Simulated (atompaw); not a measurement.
# Scattering properties, PAW (atompaw) potential for Mg (Z = 12)

Mg (Z = 12), PAW, made with atompaw 4.2.0.5 (PBEsol, scalar-relativistic). Core [He], reference 2s2 2p6 3s2 3p0. Waves: 2s (bound): rc 1.00 bohr; 3s (bound): rc 1.40 bohr; 2p (bound): rc 0.90 bohr; 3p (bound, empty): rc 1.40 bohr. Local part: bessel scheme, radius 1.35 bohr. Core correction: smooth core density matched at 1.10 bohr. Augmentation charge: besselshape compensation charge, radius 1.10 bohr; PAW radius 1.40 bohr; waves and projectors: custom rrkj vanderbiltortho.

The phase is arctan(r·u′/u) with u = r·R(r), unwrapped; energies in Ry, scanned from -8 to 5 Ry. A pole is an energy at which the radial function vanishes at the test radius. The pseudo phase is shifted by a multiple of π to meet the all-electron one at the reference energy, and phase errors are pseudo minus all-electron; the curves can meet again beyond the range given. Levels narrower than the energy grid can be missing from the lists of poles.

| channel | radius (bohr) | reference energy (Ry) | poles, all-electron | poles, pseudo | unbroken range about the reference energy with phases within 0.05 rad | phase error 1 Ry above the reference energy (rad) |
| --- | --- | --- | --- | --- | --- | --- |
| s | 1.41 | -0.34 | -5.27 | -5.27 | the whole range | +0.000 |
| p | 1.41 | -0.10 | -2.81 | -2.81 | below 3.6 | +0.001 |

Phases in the p channel:

```json
{"E (Ry)": "-8.00", "all-electron": "1.284", "pseudo": "1.286"}
{"E (Ry)": "-7.52", "all-electron": "1.269", "pseudo": "1.271"}
{"E (Ry)": "-7.04", "all-electron": "1.252", "pseudo": "1.254"}
{"E (Ry)": "-6.56", "all-electron": "1.230", "pseudo": "1.232"}
{"E (Ry)": "-6.08", "all-electron": "1.201", "pseudo": "1.203"}
{"E (Ry)": "-5.60", "all-electron": "1.160", "pseudo": "1.161"}
{"E (Ry)": "-5.12", "all-electron": "1.095", "pseudo": "1.097"}
{"E (Ry)": "-4.64", "all-electron": "0.970", "pseudo": "0.972"}
{"E (Ry)": "-4.16", "all-electron": "0.630", "pseudo": "0.632"}
{"E (Ry)": "-3.68", "all-electron": "-0.586", "pseudo": "-0.585"}
{"E (Ry)": "-3.20", "all-electron": "-1.378", "pseudo": "-1.378"}
{"E (Ry)": "-2.72", "all-electron": "-1.597", "pseudo": "-1.597"}
{"E (Ry)": "-2.24", "all-electron": "-1.697", "pseudo": "-1.696"}
{"E (Ry)": "-1.76", "all-electron": "-1.759", "pseudo": "-1.759"}
{"E (Ry)": "-1.28", "all-electron": "-1.807", "pseudo": "-1.807"}
{"E (Ry)": "-0.80", "all-electron": "-1.849", "pseudo": "-1.849"}
{"E (Ry)": "-0.32", "all-electron": "-1.890", "pseudo": "-1.890"}
{"E (Ry)": "0.16", "all-electron": "-1.933", "pseudo": "-1.933"}
{"E (Ry)": "0.64", "all-electron": "-1.981", "pseudo": "-1.981"}
{"E (Ry)": "1.12", "all-electron": "-2.037", "pseudo": "-2.036"}
{"E (Ry)": "1.60", "all-electron": "-2.106", "pseudo": "-2.103"}
{"E (Ry)": "2.08", "all-electron": "-2.193", "pseudo": "-2.188"}
{"E (Ry)": "2.56", "all-electron": "-2.310", "pseudo": "-2.299"}
{"E (Ry)": "3.04", "all-electron": "-2.470", "pseudo": "-2.448"}
{"E (Ry)": "3.52", "all-electron": "-2.692", "pseudo": "-2.650"}
{"E (Ry)": "4.00", "all-electron": "-2.989", "pseudo": "-2.916"}
{"E (Ry)": "4.48", "all-electron": "-3.333", "pseudo": "-3.231"}
{"E (Ry)": "4.96", "all-electron": "-3.657", "pseudo": "-3.542"}
```

Run time: the atompaw run behind this took 2.2 s of wall time on one thread (processor not recorded).
